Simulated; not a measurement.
The radon ion Rn61+, configuration [Ar] 3d7 (the NIST ground configuration).

Method: scalar-relativistic Kohn-Sham, r2SCAN, spin-polarised, spherical densities, finite nucleus; open shells are filled with parallel spins first (spin-orbit coupling, left out, can overturn this in heavy ions); meta-GGA in the generalised Kohn-Sham scheme; Fermi nuclear charge, rms radius 5.6915 fm; computed with a radial shooting solver on a logarithmic mesh with Libxc functionals.

Energy parts (hartree):
part                       energy
total                 -20053.0694
kinetic                23414.8579
electron-nucleus      -46013.3695
Hartree                 2811.6255
exchange-correlation    -266.1834

Orbitals (lengths in bohr, moments of r in powers of bohr; <r^-3> diverges for s and p1/2; r(max) is where P^2 peaks):
orbital,occ.,eigenvalue (hartree),<r>,r(max),<r^-3>,<r^4>
1s up,1,-3777.013,0.01504,0.009125,-,2.784e-07
1s down,1,-3777.012,0.01504,0.009125,-,2.784e-07
2s up,1,-809.3298,0.06302,0.05331,-,0.00003861
2s down,1,-808.5162,0.06297,0.05329,-,0.00003851
2p up,3,-709.1900,0.05773,0.04479,36150,0.00003292
2p down,3,-708.5251,0.05767,0.04476,36220,0.00003279
3s up,1,-298.5606,0.1578,0.1478,-,0.001198
3s down,1,-297.6982,0.1580,0.1479,-,0.001204
3p up,3,-269.6734,0.1589,0.1481,9334,0.001306
3p down,3,-268.8027,0.1592,0.1482,9278,0.001314
3d up,5,-244.4648,0.1426,0.1196,1111,0.0009310
3d down,2,-243.3229,0.1429,0.1198,1107,0.0009406
4s up,0,-150.7583,0.3053,0.3048,-,0.01520
4s down,0,-150.3386,0.3059,0.3053,-,0.01532
4p up,0,-139.5502,0.3140,0.3146,3469,0.01746
4p down,0,-139.1384,0.3147,0.3152,3450,0.01761

The highest occupied level is 3d down at -6621.2 eV. For comparison, the ionisation energy in NIST's Atomic Spectra Database is 6646 eV (theoretical). In exact Kohn-Sham theory the highest level is minus the ionisation energy, but local and semilocal functionals leave it too shallow, through self-interaction and a potential that decays too fast; potentials with the right tail come closer. Spin moment in Bohr magnetons: 3. The spin density at the nucleus is -107.7 e/bohr^3 (1s -10.3, 2s -444.7, 3s 347.3). The density falls to 0.001 e/bohr^3 at r = 0.53 bohr. The electron density at the nucleus is 4.067e+06 e/bohr^3 (large components only).

Time and hardware: the run behind this took 0.12 s (wall time) on one thread (processor not recorded).
